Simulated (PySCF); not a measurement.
C2H3N. Atoms are numbered in the order given.

```xyz
6

C      0.0000     0.0000    -1.0998
N      0.0000     0.0000     0.3097
C      0.0000     0.0000     1.4738
H     -0.8884     0.5129    -1.4705
H      0.8884     0.5129    -1.4705
H      0.0000    -1.0258    -1.4705
```

Geometry: PBE0-D3(BJ)/def2-TZVP.

All values below come from PBE/def2-TZVPD run with PySCF.

Mulliken values depend strongly on the basis, most of all with diffuse functions as here. ESP charges are fitted to the potential on shells at 1.4 to 2.0 van der Waals radii. Atomic charges (e):

```json
[
 {"atom": "C1", "IAO": "?", "Mulliken": "-0.60", "ESP fit": "-0.63", "meta-Löwdin": "-0.26"},
 {"atom": "N2", "IAO": "?", "Mulliken": "0.31", "ESP fit": "0.50", "meta-Löwdin": "-0.04"},
 {"atom": "C3", "IAO": "?", "Mulliken": "-0.42", "ESP fit": "-0.50", "meta-Löwdin": "-0.15"},
 {"atom": "H4", "IAO": "?", "Mulliken": "0.24", "ESP fit": "0.21", "meta-Löwdin": "0.15"},
 {"atom": "H5", "IAO": "?", "Mulliken": "0.24", "ESP fit": "0.21", "meta-Löwdin": "0.15"},
 {"atom": "H6", "IAO": "?", "Mulliken": "0.24", "ESP fit": "0.21", "meta-Löwdin": "0.15"}
]
```

Fill in the missing entries. (The exact figures need the calculation; the answer reports its results.)


- C1, IAO: -0.34
- N2, IAO: -0.09
- C3, IAO: -0.12
- H4, IAO: 0.18
- H5, IAO: 0.18
- H6, IAO: 0.18
